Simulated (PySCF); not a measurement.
Method used: delta-SCF UKS SCAN, pcX-2 on the ionised atom, pcseg-1 elsewhere, spin-free X2C (PySCF 2.14.0). Geometries: PBE0-D3(BJ)/def2-SVP; isolated species, one conformer each. Kα1 is taken as the energy difference of the 1s-hole and 2p3/2-hole states at the ground state's geometry. Spin–orbit coupling isn't in the SCF: each 2p doublet comes from a relaxed spin-free hole plus a matrix of the shell (mean-field spin–orbit coupling and the ground-state 2p splitting), with 2p3/2 averaged over its two sublevels.

```tsv
site	Si 2p3/2 (eV)
Si6 in `[F:1][CH2:2][C@@H:3]([SiH3:4])[CH2:5][SiH3:6]`	106.39
Si6 in `[CH3:1][C@H:2]([F:3])[CH:4]([SiH3:5])[SiH3:6]`	106.85
silicon in `CC(=S)[SiH2]O`	107.47
silicon in `CC([SiH3])([SiH3])CF`	106.62
silicon in `FB([SiH3])F`	107.14
```

Task: What are the Si 1s binding energies, and the Kα1 emission energies that follow?

Result: 
```json
{"site": "Si6 in `[F:1][CH2:2][C@@H:3]([SiH3:4])[CH2:5][SiH3:6]`", "bonded to": "C and 3 H", "1s (eV)": "1846.15", "2p3/2 (eV)": "106.39", "Kα1 = 1s − 2p3/2 (eV)": "1739.76"}
{"site": "silicon in `CC([SiH3])([SiH3])CF`", "bonded to": "C and 3 H", "1s (eV)": "1846.35", "2p3/2 (eV)": "106.62", "Kα1 = 1s − 2p3/2 (eV)": "1739.73"}
{"site": "Si6 in `[CH3:1][C@H:2]([F:3])[CH:4]([SiH3:5])[SiH3:6]`", "bonded to": "C and 3 H", "1s (eV)": "1846.60", "2p3/2 (eV)": "106.85", "Kα1 = 1s − 2p3/2 (eV)": "1739.75"}
{"site": "silicon in `FB([SiH3])F`", "bonded to": "3 H and B", "1s (eV)": "1846.84", "2p3/2 (eV)": "107.14", "Kα1 = 1s − 2p3/2 (eV)": "1739.70"}
{"site": "silicon in `CC(=S)[SiH2]O`", "bonded to": "O, C and 2 H", "1s (eV)": "1847.35", "2p3/2 (eV)": "107.47", "Kα1 = 1s − 2p3/2 (eV)": "1739.88"}
```

Ranges: 1s 1.20 eV, 2p3/2 1.08 eV, Kα1 0.18 eV. A straight-line fit of 1s on 2p3/2 has slope 1.09.

Time and hardware: 5 timed runs behind this (inputs of 7 to 17 atoms) took 9.2 s to 1.9 min of wall time each (median 80 s), on one thread of Arm Neoverse N1 or Arm Neoverse V1 (where recorded). Some hosts were shared with other jobs.
